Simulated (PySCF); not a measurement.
## NMR parameters of GeMeF3

GeMeF3, CH3F3Ge.

Geometry:
```tsv
atom	x (Å)	y (Å)	z (Å)
Ge1	-0.041	0.040	-0.843
C2	0.093	-0.072	1.058
H3	-0.910	0.009	1.496
H4	0.728	0.744	1.429
H5	0.539	-1.037	1.334
F6	1.479	-0.053	-1.642
F7	-0.753	1.503	-1.395
F8	-0.997	-1.218	-1.522
```

GIAO calculations in PySCF 2.14.0 with density-fitted response routines on the PBE0-D3(BJ)/def2-SVP structure: isolated species, non-relativistic, equivalent atoms averaged; basis pcSseg-1 (pcSseg-2 on Ge).

(1) Give the isotropic shieldings (ppm) with B3LYP, PBE, PBE0.

(2) And the chemical shifts, against references computed in the same way?

(3) Which part of the shielding of Ge1 depends on the functional?

(4) What couplings does PBE/pcJ-1 (pcSseg-1 on Ge) give?

Results:

(1) 
| atoms | environment | B3LYP | PBE | PBE0 |
| --- | --- | --- | --- | --- |
| Ge1 | germanium bonded to C, 3 F | 1326 | 1279 | 1354 |
| F6/F7/F8 | fluorine bonded to Ge | 310.3 | 290.6 | 317.7 |
| C2 | carbon bonded to Ge, 3 H | 182.3 | 182.1 | 188.0 |
| H3/H4/H5 | hydrogen on a carbon bonded to Ge | 30.41 | 30.26 | 30.29 |
| HOMO–LUMO gap (eV) | – | 9.74 | 7.69 | 10.39 |

(2) 
```tsv
atoms	nucleus, reference	B3LYP	PBE	PBE0
F6/F7/F8	$^{19}$F, CFCl3	-138.4	-145.9	-140.4
C2	$^{13}$C, TMS	-3.1	-2.1	-3.6
H3/H4/H5	$^{1}$H, TMS	0.97	0.94	0.97
```

(3) Diamagnetic: B3LYP 2759, PBE 2760, PBE0 2760 ppm; paramagnetic: B3LYP -1433, PBE -1481, PBE0 -1405 ppm. The diamagnetic part, set mainly by inner electrons, hardly moves; the paramagnetic part goes with low-lying magnetically allowed excitations and carries the spread.

(4) $^{1}J$(C2,H3) = 132.0, $^{2}J$(F6,F7) = -131.9, $^{2}J$(H3,H4) = -11.9, $^{2}J$(C2,F6) = -2.3 Hz (averaged over equivalent pairs; isotopes $^{13}$C, $^{1}$H, $^{19}$F).

Relativistic effects, spin–orbit coupling among them, are left out; they matter for Ge and for the light atoms bonded to it. Unscaled 19F shifts against computed CFCl3 carry errors that often reach 10 to 50 ppm.

Wall-clock times with 8 atoms in the input: PBE/pcSseg-1 Ge:pcSseg-2 NMR shielding, 23 s; B3LYP/pcSseg-1 Ge:pcSseg-2 NMR shielding, 23 s; PBE0/pcSseg-1 Ge:pcSseg-2 NMR shielding, 25 s; PBE/pcJ-1 Ge:pcSseg-1 indirect spin-spin coupling, 31 s. They ran on one thread of Intel Xeon at 2.7 GHz. Each time covers all that its run computed. The hosts were shared, so the times are rough.
